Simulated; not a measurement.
He, 2 electrons, occupied as [He] (the NIST ground configuration).

Method: non-relativistic Kohn-Sham, r2SCAN, spin-unpolarised, spherical densities, point nucleus; meta-GGA in the generalised Kohn-Sham scheme; computed with a radial shooting solver on a logarithmic mesh with Libxc functionals.

Energy parts (eV):
total: -79.048
kinetic: 78.167
electron-nucleus: -183.802
Hartree: 55.561
exchange-correlation: -28.974

Orbitals (lengths in bohr, moments of r in powers of bohr):
| orbital | occ. | eigenvalue (eV) | <r^4> |
|---|---|---|---|
| 1s | 2 | -16.5369 | 4.283 |

The highest occupied level is 1s at -16.537 eV. Summed over all electrons, <r^2> = 2.439 bohr^2, which gives a Langevin (diamagnetic) susceptibility term of -1.93 x 10^-6 cm^3/mol. The density falls to 0.001 e/bohr^3 at r = 2.53 bohr. For comparison, the ionisation energy in NIST's Atomic Spectra Database is 24.587 eV (measured). In exact Kohn-Sham theory the highest level is minus the ionisation energy, but local and semilocal functionals leave it too shallow, through self-interaction and a potential that decays too fast; potentials with the right tail come closer. The electron density at the nucleus is 3.666 e/bohr^3.

Time and hardware: the calculation behind this took 3 s on one thread (processor not recorded).
